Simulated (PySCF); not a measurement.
FGe, charge +1, singlet, geometry from GFN2-xTB (a state made from the parent by changing its charge). Base run: M062X/aug-cc-pVDZ in PySCF.

Here is a job for PySCF.
```python
from pyscf import gto, scf, dft

mol = gto.Mole()
mol.atom = '''
    F    -0.000000   -0.000000   -1.329701
    Ge    0.000000    0.000000    0.373978
'''
mol.basis = 'aug-cc-pvdz'
mol.charge = 1
mol.spin = 0
mol.verbose = 4
mol.build()

mf = dft.RKS(mol)
mf.xc = 'm062x'
mf.kernel()
mf.analyze()
```

Variants of this job, named by their change:

```tsv
change	ΔE vs base (mEh)	fitting functions
base	0.000	-
auxbasis = autoaux	0.136	509
auxbasis = def2-universal-jfit	9943.9	107
auxbasis = def2-universal-jkfit	0.030	343
auxbasis = even-tempered beta=3.0	-0.610	344
only_dfj = on; auxbasis = def2-universal-jfit	-0.180	107
auxbasis = cc-pvqz-jkfit	0.012	324
auxbasis = cc-pvtz-jkfit	0.029	286
exchange = seminumerical (SGX) (with mf = sgx.sgx_fit(mf, auxbasis='def2-universal-jfit'); with mf.with_df.dfj = True)	-0.140	107
auxbasis = even-tempered beta=1.6	0.025	759
```

A fitting set is made for a task (jfit for Coulomb, jkfit for Coulomb and exchange, ri for correlation) and for a family of orbital bases.
